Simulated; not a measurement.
Input (SVWN5/def2-TZVPD):

Input:
```yaml
crystal:
  periodic: [false, false, false]
  atoms:
    - {symbol: F, position_ang: [-0.22002645, -1.07656163, 0.55314274]}
    - {symbol: O, position_ang: [0.12486585, 1.04975779, -0.56703464]}
    - {symbol: H, position_ang: [1.05379305, 1.18859440, -0.36058135]}
    - {symbol: H, position_ang: [-0.07248177, 0.10239789, -0.08142613]}
basis:
  gaussian:
    orbitals: def2-TZVPD
hamiltonian:
  xc: {name: SVWN5}
total_charge: -1
magnetization: {spin_polarized: true, initial_magnetization: 2}
```

End of the output:

```
mean field evaluation 4: about -4760.1017 eV, gradient 2.4e1 eV
mean field evaluation 8: about -4762.5625 eV, gradient 4.4e0 eV
mean field evaluation 16: about -4762.6390 eV, gradient 2.6e-1 eV
mean field evaluation 32: about -4761.6737 eV, gradient 7.1e0 eV
mean field evaluation 64: about -4762.2881 eV, gradient 4.9e0 eV
mean field evaluation 96: about -4762.3088 eV, gradient 4.6e0 eV
mean field evaluation 128: about -4761.7757 eV, gradient 5.8e0 eV
integrals: 0.07 GiB planned
a density is far from that of the atoms, so the factors are made again for it
681 factors; integrals over basis functions are off by at most 1.2e-3 eV
mean field: 0.23 GiB planned
mean field evaluation 160: about -4762.6393 eV, gradient 5.5e-6 eV
mean field -4762.63933911 eV, -175.0237674795 hartree, gradient 6.3e-6 eV, S^2 2.001918; 0 other end points of the search recorded, 0 dependent functions left out
reference -4762.63937060 eV, -175.0237686365 hartree; 11, 9 occupied and 87, 89 virtual orbitals, 681 factors
Total energy: -4762.63937060 eV, -175.0237686365 hartree
```

This state (charge -1, triplet) is run at the relaxed geometry of the species with charge -1 and multiplicity 1, and is a spin state other than that species' own.
